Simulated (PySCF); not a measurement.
**An excited-state table with gaps**

Species: C5H11ClOSi2.
InChI=1S/C5H11ClOSi2/c1-2-3(4(6)7)5(8)9/h2H2,1,8-9H3

Computed, not measured: TDDFT CAM-B3LYP/def2-SVPD, vertical, gas phase, core orbitals frozen in the response in PySCF 2.14.0, density-fitted response routines. Isolated species at its PBE0-D3(BJ)/def2-SVP geometry (one conformer only). Torsions of this conformer, `[CH3:1][CH2:2][C:3]([C:4](=[O:5])[Cl:6])=[C:7]([SiH3:8])[SiH3:9]`: C1–C2–C3–C4 -81°, C2–C3–C4–O5 177°.

Orbital energies (eV): HOMO-3 -10.85, HOMO-2 -10.21, HOMO-1 -9.76, HOMO -9.53, LUMO -1.68, LUMO+1 0.88, LUMO+2 1.06.

Lowest singlets, with some entries withheld (?).

```
state  λ (nm)       f  main configurations (H = HOMO, L = LUMO)
   S1       ?  0.0001                   H-1→L (81%), H-4→L (8%)
   S2   259.7  0.0002                               H-2→L (88%)
   S3   245.7       ?                                         ?
   S4   207.8       ?                                         ?
   S5       ?       ?                  H-4→L (62%), H-1→L (11%)
   S6   199.9   0.026                               H-3→L (87%)
   S7   185.4  0.0019     H-8→L (50%), H-9→L (14%), H-4→L (11%)
   S8   183.7   0.056                               H-6→L (89%)
   S9   179.7  0.0099                  H-7→L (76%), H-9→L (10%)
  S10   167.4  0.0067                                         ?
```

Task: Fill in the withheld entries.

Result: 
- S1: λ = 286.7 nm
- S3: f = 0.276; H→L (96%)
- S4: f = 0.0003; H-5→L (79%)
- S5: λ = 204.2 nm; f = 0.0019
- S10: H-9→L (55%), H-8→L (25%)

Task: Which level carries the most intensity, and what share of the listed sum of f?

Result: S3, with f = 0.276 of 0.380, 73%.

Task: What is the vertical ionisation energy by ΔSCF at this level?

Result: 9.98 eV; −ε(HOMO) is 9.53 eV.

Task: Where do the lowest triplets lie (Tamm–Dancoff)?

Result: T1 3.11 eV, H→L (89%); T2 3.92 eV, H-1→L (80%), H-4→L (9%); T3 4.37 eV, H-2→L (83%); T4 5.28 eV, H-3→L (72%). E(S1) − E(T1) = +1.21 eV.

Run time: the TDDFT CAM-B3LYP/def2-SVPD run behind this (20 atoms in its input) took 21 min (wall time) on one thread (processor not recorded).
